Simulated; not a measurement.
Start from `BC[SiH2]CC` and change one atom or group to get `CC[SiH2]C`.

PBE0-D4/def2-TZVP geometries, multiplicity 1. Each molecule was computed in one conformer, which needn't be the lowest.

```tsv
property	`BC[SiH2]CC`
LUMO energy (B3LYP/def2-TZVPP) / eV	-1.44
LUMO energy (PBE0/def2-TZVPP) / eV	-1.23
HOMO energy (PBE/def2-TZVPP) / eV	-7.18
HOMO–LUMO gap (PBE0/def2-TZVPP) / eV	7.21
HOMO–LUMO gap (B3LYP/def2-TZVPP) / eV	6.80
HOMO–LUMO gap (ωB97M-V/def2-TZVPP) / eV	11.32
```

What does the change do to each property? (Best estimate.)

Computed: 
```tsv
property	`CC[SiH2]C`	shift
LUMO energy (B3LYP/def2-TZVPP) / eV	0.66	2.10
LUMO energy (PBE0/def2-TZVPP) / eV	0.96	2.19
HOMO energy (PBE/def2-TZVPP) / eV	-6.95	0.23
HOMO–LUMO gap (PBE0/def2-TZVPP) / eV	9.19	1.98
HOMO–LUMO gap (B3LYP/def2-TZVPP) / eV	8.70	1.90
HOMO–LUMO gap (ωB97M-V/def2-TZVPP) / eV	12.87	1.55
```

With PBE0 the HOMO rises by 0.20 eV and the LUMO rises by 2.19 eV, so the gap widens by about 1.99 eV. PBE moves the HOMO by 0.23 eV and ωB97M-V by 0.20 eV.

B3LYP here is the variant with VWN-RPA as its local correlation; programs differ in this.

Positive LUMOs are unbound, so they and the gaps depend on the basis.

Wall-clock times of runs on species here (14 to 16 atoms): PBE0-D4/def2-TZVPP single point (2 runs), 1.9 to 4.9 s each; B97M-V/def2-TZVPP single point, 4.3 s; PBE0-D4/def2-TZVP relaxation (2 runs), 13 to 67 s each; PBE0-D4/def2-TZVP vibrational analysis, 1.9 min. They ran on 4 threads of Arm Neoverse V1 or Intel Xeon Platinum 8488C. The hosts were shared, and the program was a development build.
